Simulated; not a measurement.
Telling isomers of C2H6In apart by their spectra

These gas-phase data were calculated for one isomer of C2H6In at PBE0-D3(BJ)/def2-SVP (harmonic, unscaled wavenumbers; equilibrium rotational constants with average atomic masses):

- rotational constants: 24.59, 2.834, 2.625 GHz
- all wavenumbers above 1500 cm⁻¹: 3143, 3125, 3108, 3072, 3027, 1582
- dipole moment: 0.91 D (PBE0/def2-TZVPD)

Candidates:

(1) `[CH3][In][CH3]`, a doublet
(2) `C[CH2][InH]`, a doublet

Question: Assign the data to one candidate and say why.

Answer: Candidate (2). The band at 1582 cm⁻¹ lies where the In–H stretch is expected; (1) has no mode between 1500 and 1900 cm⁻¹.

The same quantities for all candidates:

|  | rotational constants (GHz) | wavenumbers above 1500 cm⁻¹ | dipole (D) | E above the lowest, PBE0-D3(BJ)/def2-SVP (kcal/mol) |
| --- | --- | --- | --- | --- |
| (1) | 12.71, 4.249, 3.319 | 3194, 3193, 3161, 3160, 3052, 3051 | 0.16 | 0.0 |
| (2) | 24.59, 2.834, 2.625 | 3143, 3125, 3108, 3072, 3027, 1582 | 0.91 | 5.7 |

Harmonic stretches to hydrogen usually lie a few per cent above observed fundamentals. Each candidate is one conformer. Open shells are spin-unrestricted. Atoms past krypton carry core potentials. Programs: an electronic-structure code.

Cost: 6 timed runs behind this (inputs of 9 atoms) needed 12 s to 2.9 min of wall time each (median 2.2 min), on 2 threads of Arm Neoverse N1. Launch command: `dft run input.yaml --threads 2 --pin off --max-ram 4350MiB --events-out events.jsonl --progress --plain --runs-dir runs`. The hosts were shared, and the program was a development build.
